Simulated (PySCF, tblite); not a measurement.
Isomers of C3H12N2OSi, one GFN2-xTB conformer each. Single-point energies are computed at PBE0/pcSseg-1 (PySCF, gas phase, no added dispersion term), electronic only.

**Question.** Rank them by PBE0/pcSseg-1 energy, lowest first (kJ/mol).
A. `[CH3:1][O:2][CH2:3][CH2:4][SiH:5]([NH2:6])[NH2:7]` with C1–O2–C3–C4 176°, O2–C3–C4–Si5 -49°, C3–C4–Si5–N6 85°, C4–Si5–N6–H -47° and 179°, C4–Si5–N7–H -45° and -179°
B. `[CH3:1][CH2:2][NH:3][Si@@:4]([CH3:5])([NH2:6])[OH:7]` with C1–C2–N3–Si4 -78°, C2–N3–Si4–C5 -51°, N3–Si4–N6–H 58° and -171°, N3–Si4–O7–H 56°
C. `[CH3:1][CH2:2][CH2:3][NH:4][Si@@H:5]([NH2:6])[OH:7]` with C1–C2–C3–N4 63°, C2–C3–N4–Si5 -137°, C3–N4–Si5–N6 55°, N4–Si5–N6–H -74° and 60°, N4–Si5–O7–H -171°
D. `[CH3:1][CH:2]([CH3:3])[Si:4]([NH2:5])([NH2:6])[OH:7]` with C1–C2–Si4–N5 -178°, C2–Si4–N5–H 179° and 47°, C2–Si4–N6–H 55° and -172°, C2–Si4–O7–H 65°
E. `[CH3:1][NH:2][Si@@H:3]([OH:4])[N:5]([CH3:6])[CH3:7]` with C1–N2–Si3–O4 55°, N2–Si3–O4–H 53°, N2–Si3–N5–C6 -158°
F. `[CH3:1][O:2][Si@H:3]([NH2:4])[N:5]([CH3:6])[CH3:7]` with C1–O2–Si3–N4 -52°, O2–Si3–N4–H 63° and -161°, O2–Si3–N5–C6 180°
G. `[CH3:1][CH2:2][NH:3][Si@@H:4]([OH:5])[NH:6][CH3:7]` with C1–C2–N3–Si4 -80°, C2–N3–Si4–O5 177°, N3–Si4–O5–H 58°, N3–Si4–N6–C7 -173°

**Answer.** D (0.0), B (10.6), C (57.1), G (100.0), E (130.9), F (156.5), A (199.0).

As drawn, the lowest has an O–H bond and an Si–O bond, which the highest lacks. GFN2-xTB itself gives, in the same order: 46.4, 35.0, 0.2, 0.0, 3.7, 26.4, 185.1. GFN2-xTB puts CCN[Si@@H](O)NC lowest instead; measured from each level's own lowest isomer, the values differ by up to 130.1 kJ/mol (CO[Si@H](N)N(C)C: 26.4 against 156.5).

**Question.** Which frontier levels, dipoles and rotational constants go with these structures?

**Answer.** 
```csv
SMILES,"HOMO (eV, PBE0/pcSseg-1)",LUMO (eV),dipole (D),"A, B, C (MHz)"
CC(C)[Si](N)(N)O,-7.20,0.94,0.65,"2607, 1687, 1459"
CCN[Si@@](C)(N)O,-6.62,1.11,0.50,"2955, 1384, 1351"
CCCN[Si@@H](N)O,-6.53,1.20,1.09,"3549, 1137, 1062"
CCN[Si@@H](O)NC,-6.54,1.17,1.68,"3449, 1225, 1013"
CN[Si@@H](O)N(C)C,-6.21,1.26,1.74,"3490, 1483, 1116"
CO[Si@H](N)N(C)C,-6.09,1.15,1.56,"3378, 1562, 1153"
COCC[SiH](N)N,-6.86,1.39,1.03,"4107, 1173, 1009"
```

**Question.** What happens when harmonic zero-point energies from GFN2-xTB frequencies are added?

**Answer.** 
| SMILES | ZPE (kJ/mol) | electronic (kJ/mol) | with ZPE (kJ/mol) |
| --- | --- | --- | --- |
| CC(C)[Si](N)(N)O | 416.5 | 0.0 | 0.0 |
| CCN[Si@@](C)(N)O | 416.1 | 10.6 | 10.2 |
| CCCN[Si@@H](N)O | 413.2 | 57.1 | 53.7 |
| CCN[Si@@H](O)NC | 414.0 | 100.0 | 97.4 |
| CN[Si@@H](O)N(C)C | 411.8 | 130.9 | 126.1 |
| CO[Si@H](N)N(C)C | 409.9 | 156.5 | 149.9 |
| COCC[SiH](N)N | 409.9 | 199.0 | 192.3 |

The zero-point energies span 6.6 kJ/mol. The order is unchanged.

Wall-clock times with 19 atoms in the input: PBE0/pcSseg-1 NMR shielding in PySCF (7 runs), 29 to 86 s each. They ran on one thread of various Arm Neoverse and Intel Xeon processors. The times give a sense of scale. The hosts were shared with other jobs, which can slow a run.
